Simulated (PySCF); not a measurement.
Spinor energies of Bh⁸¹⁺ (bohrium, charge +81)

Start: [Ar] 3d8; 3d3/2 filled at m_j = -3/2, -1/2, +1/2, +3/2; 3d5/2 filled at m_j = -1/2, +1/2, +3/2, +5/2. Calculated with PySCF 2.14 in an even-tempered Gaussian basis (14 s from 34 bohr⁻², ratio 2.8; 13 p from 44 bohr⁻², ratio 2.8; 8 d from 44 bohr⁻², ratio 2.8; 3 f from 150 bohr⁻², ratio 3): generalised Hartree-Fock with the X2C-1e Hamiltonian and a Gaussian nucleus; one run each with spin-orbit coupling (SO) switched off, then screened by Boettger's factors.

```csv
spinor shell,electrons,"ε, spin-free (eV)","ε, screened SO (eV)",weight of nominal j (screened SO),"rms radius, screened SO (bohr)"
1s1/2,2,-176601.4,-176385.1,1.000,0.0118
2s1/2,2,-40373.9,-40303.7,1.000,0.0482
2p1/2,2,-32862.4,-39315.9,1.000,0.0396
2p3/2,4,-32862.4,-30879.7,1.000,0.0512
3s1/2,2,-14956.3,-14936.0,1.000,0.122
3p1/2,2,-12862.0,-14514.4,1.000,0.114
3p3/2,4,-12862.0,-12330.9,1.000,0.136
3d3/2,4,-11525.7,-11761.3,1.000,0.115
3d5/2,4,-11525.7,-11360.0,1.000,0.120
```

| quantity | spin-free | screened SO |
| --- | --- | --- |
| E (hartree) | -34210.33475 | -34465.40511 |
| M_J | 4 | 4 |
| ⟨J²⟩ | 20.000 | 20.000 |
| ⟨L²⟩ | 12.000 | 13.780 |
| ⟨S²⟩ | 2.000 | 2.005 |

Each row is a mean over spinors that exchange with the open shell spreads, by up to 57.836 eV (3p3/2).

Breit and QED terms are absent; they matter most for the inner s and p1/2 levels.

Densities and radii are taken from the X2C orbitals without a picture-change correction, which distorts them close to the nucleus.

Without spin-orbit coupling the j labels of p, d and f shells carry no meaning; the spin-free column gives the mean over the occupied spinors of each nl shell.

Cost: of two timed runs behind this, the shorter took 5.2 s of wall time and the longer 11 s, on one thread of AMD EPYC 7R13. The hosts were shared with other jobs, which can slow a run. Work shared with other runs, such as the integrals, isn't counted.
